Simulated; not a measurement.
One start relaxed at several levels (unnamed code in def2-TZVP with def2 ECPs; correlated levels with the program's default frozen cores; the program runs unrestricted): [hydrogen telluride]+, multiplicity 2.

```xyz
3

Te    -0.0017     0.7945    -0.0051
H     -1.1434    -0.4100    -0.0045
H      1.1451    -0.3845     0.0097
```
Charge +1, spin multiplicity 2.

CCSD(T) started from a stationary point reached with PBE0/def2-TZVP with def2 ECPs. Bonds are judged by distance (1.2 times the sum of covalent radii, 1.32 for bridging hydrogen, 1.5 where pieces are held stiffly; atoms across a flat four-ring of two O, N, S or halogen bridges, and doubly bridged s-block atoms, are not joined).

The multiplicity alone is fixed; the levels may sit in different spatial states.

| level | first stationary point | lowering from it (kcal/mol) | final structure | point group | Te–H bonds (Å) | lowest mode (cm⁻¹) | rough cost (core-s, shared machine) |
|---|---|---|---|---|---|---|---|
| PBE | minimum | 0.0 | same bonds | C2v | 1.683 | 850 | 20 |
| r2SCAN | minimum | 0.0 | same bonds | C2v | 1.668 | 885 | 30 |
| B3LYP (VWN5) | minimum | 0.0 | same bonds | C2v | 1.672 | 885 | 20 |
| PBE0 | minimum | 0.0 | same bonds | C2v | 1.666 | 887 | 20 |
| CCSD(T) | minimum | 0.0 | same bonds | C2v | (withheld) | (withheld) | 300 (from a pre-relaxed start) |

Estimate the withheld CCSD(T) entries.


- CCSD(T), Te–H bonds (Å): 1.662
- CCSD(T), lowest mode (cm⁻¹): 893

No other multiplicity that converged ends lower. Spin–orbit coupling is left out, which matters for heavy atoms.
PBE, B3LYP (VWN5), PBE0: At the end point <S²> = 0.75.
r2SCAN: At the end point <S²> = 0.76.
CCSD(T): At the end point <S²> of the reference = 0.77.
CCSD(T): Frozen orbitals beyond the core potentials: 4.
